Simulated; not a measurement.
Program: an electronic-structure code.

Input file:

```yaml
crystal:
  periodic: [false, false, false]
  atoms:
    - { symbol: Al, position_ang: [0.017242, -0.071034, 0.416383] }
    - { symbol: C, position_ang: [0.030227, 0.337801, 2.299079] }
    - { symbol: H, position_ang: [-0.908527, 0.037484, 2.792346] }
    - { symbol: H, position_ang: [0.865837, -0.158956, 2.819152] }
    - { symbol: H, position_ang: [0.150404, 1.421316, 2.46998] }
    - { symbol: F, position_ang: [1.431809, -0.228492, -0.446796] }
    - { symbol: F, position_ang: [-1.384067, -0.021329, -0.48746] }
    - { symbol: H, position_ang: [-0.660498, -2.168261, 0.345125] }
    - { symbol: H, position_ang: [0.029374, -2.292227, 0.647891] }
magnetization:
  spin_polarized: true
  initial_magnetization: 1
basis:
  gaussian: { orbitals: def2-SVP }
hamiltonian:
  xc: r2scan
neb:
  order_check: false
  images: 5
  f_tol: 0.2
  max_iterations: 8
  final_atoms:
    - { symbol: Al, position_ang: [-0.10521443, -0.60126569, -0.16372306] }
    - { symbol: C, position_ang: [-0.00229499, -0.17228598, 2.37966165] }
    - { symbol: H, position_ang: [-0.92795007, 0.39736813, 2.51787462] }
    - { symbol: H, position_ang: [0.53823849, -0.28819846, 3.32817843] }
    - { symbol: H, position_ang: [0.67893017, 0.37155348, 1.70223039] }
    - { symbol: F, position_ang: [1.21295243, 0.35964371, -0.51994133] }
    - { symbol: F, position_ang: [-1.59287816, 0.14387189, -0.16501238] }
    - { symbol: H, position_ang: [0.01234617, -2.15956513, -0.26166062] }
    - { symbol: H, position_ang: [-0.24232863, -1.19481994, 2.0380923] }
  initial_path:
    images:
      - { positions_ang: [[0.017242, -0.071034, 0.416383], [0.030227, 0.337801, 2.299079], [-0.908527, 0.037484, 2.792346], [0.865837, -0.158956, 2.819152], [0.150404, 1.421316, 2.46998], [1.431809, -0.228492, -0.446796], [-1.384067, -0.021329, -0.48746], [-0.660498, -2.168261, 0.345125], [0.029374, -2.292227, 0.647891]] }
      - { positions_ang: [[0.0104944, -0.07311796, 0.27096986], [0.02316028, 0.24823933, 2.29788215], [-0.93617698, -0.0438272, 2.75801568], [0.83451712, -0.3141519, 2.78164514], [0.18441681, 1.31703788, 2.5132362], [1.43988441, -0.20056095, -0.58782136], [-1.41297744, -0.05305903, -0.61045658], [-0.5251471, -2.03997896, 0.45575314], [-0.0463705, -1.98427921, 0.97647578]] }
      - { positions_ang: [[0.0037468, -0.07520192, 0.12555672], [0.01609355, 0.15867766, 2.29668529], [-0.96382695, -0.1251384, 2.72368536], [0.80319723, -0.46934779, 2.74413828], [0.21842962, 1.21275975, 2.5564924], [1.44795983, -0.17262991, -0.72884671], [-1.44188789, -0.08478906, -0.73345317], [-0.38979619, -1.91169692, 0.56638128], [-0.12211501, -1.67633142, 1.30506056]] }
      - { positions_ang: [[-0.0030008, -0.07728588, -0.01985643], [0.00902683, 0.06911599, 2.29548844], [-0.99147693, -0.2064496, 2.68935503], [0.77187735, -0.62454369, 2.70663142], [0.25244244, 1.10848163, 2.59974861], [1.45603524, -0.14469886, -0.86987207], [-1.47079833, -0.11651908, -0.85644975], [-0.25444529, -1.78341488, 0.67700942], [-0.19785951, -1.36838362, 1.63364534]] }
      - { positions_ang: [[-0.03707201, -0.25194582, -0.06781197], [0.00525289, -0.01135134, 2.32354617], [-0.97030131, -0.00517702, 2.63219489], [0.69399773, -0.51242861, 2.91381376], [0.39460502, 0.86283891, 2.30057587], [1.37500764, 0.02341533, -0.75322849], [-1.51149161, -0.02972209, -0.62597063], [-0.1655148, -1.9087983, 0.36411941], [-0.21268255, -1.31052906, 1.76846099]] }
      - { positions_ang: [[-0.07114322, -0.42660575, -0.11576752], [0.00147895, -0.09181866, 2.35160391], [-0.94912569, 0.19609555, 2.57503476], [0.61611811, -0.40031354, 3.12099609], [0.5367676, 0.6171962, 2.00140313], [1.29398003, 0.19152952, -0.63658491], [-1.55218488, 0.0570749, -0.39549151], [-0.07658431, -2.03418171, 0.05122939], [-0.22750559, -1.2526745, 1.90327664]] }
      - { positions_ang: [[-0.10521443, -0.60126569, -0.16372306], [-0.00229499, -0.17228598, 2.37966165], [-0.92795007, 0.39736813, 2.51787462], [0.53823849, -0.28819846, 3.32817843], [0.67893017, 0.37155348, 1.70223039], [1.21295243, 0.35964371, -0.51994133], [-1.59287816, 0.14387189, -0.16501238], [0.01234617, -2.15956513, -0.26166062], [-0.24232863, -1.19481994, 2.0380923]] }
```

Launched with:

```bash
$ dft run input.yaml --threads 2 --pin off --max-ram 3072MiB --backend cpu --events-out ev --progress --plain --runs-dir out
```

What does the program answer?

The input was rejected before any iteration.

```
Error: a molecule whose nuclei and cores have a total charge of 42 cannot have a net charge of 0 together with 1 unpaired electrons
```

The r2SCAN/def2-SVP path search behind this (9 atoms in its input) lasted 0.04 s of wall time on 2 threads of Arm Neoverse V1. The host was shared, and the program was a development build.
